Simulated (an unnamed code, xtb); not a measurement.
One start, two levels: C4H9Si (intended: SMILES C=C[Si](C)C), torsions set: C1-C2-Si3-C4 = 60 deg, C4-Si3-C5-H12 = 90 deg.

```xyz
14

C      0.3067     1.8555    -1.3189
C     -0.6273     1.4288    -0.4574
Si    -0.5481    -0.1475     0.5117
C      0.9496    -0.2853     1.6795
C     -0.8814    -1.7514    -0.4552
H      1.2499     1.3509    -1.4316
H      0.1716     2.7414    -1.9210
H     -1.5551     1.9874    -0.4065
H      0.7199    -0.8628     2.5697
H      1.7888    -0.7660     1.1764
H      1.2779     0.7000     2.0020
H     -1.5608    -2.3974     0.0973
H      0.0373    -2.3039    -0.6214
H     -1.3291    -1.5497    -1.4248
```
Charge 0, spin multiplicity 2.

With GFN2-xTB as run in xtb the first stationary point (minimum) lies 7.07 kcal/mol below the start; the intended bonds are there; point group C1.

Q: What does B3LYP (VWN5)/def2-TZVP, unrestricted in the unnamed code give from the same start?

A: The same connectivity: the first stationary point (minimum) lies 7.42 kcal/mol below the start; the intended bonds are there; point group C1.
Bond lengths (Å): C1–C2 1.341, C1–H6 1.085, C1–H7 1.085, C2–Si3 1.852, C2–H8 1.090, Si3–C4 1.886, Si3–C5 1.887, C4–H9 1.092, C4–H10 1.095, C4–H11 1.092, C5–H12 1.092, C5–H13 1.095, C5–H14 1.092; angles (°): C2–C1–H6 122.1, C2–C1–H7 122.2, H6–C1–H7 115.7, C1–C2–Si3 126.2, C1–C2–H8 117.1, Si3–C2–H8 116.6, C2–Si3–C4 112.8, C2–Si3–C5 111.6, C4–Si3–C5 112.3, Si3–C4–H9 110.6, Si3–C4–H10 110.9, Si3–C4–H11 111.6, H9–C4–H10 108.0, H9–C4–H11 107.7 (the first ones only). GFN2-xTB: This xTB method has no spin polarisation; the multiplicity only sets the occupations.
B3LYP (VWN5): <S²> = 0.76. Bonds are judged by distance (1.2 times the sum of covalent radii, 1.32 for bridging hydrogen, 1.5 where pieces are held stiffly; atoms across a flat four-ring of two O, N, S or halogen bridges, and doubly bridged s-block atoms, are not joined).
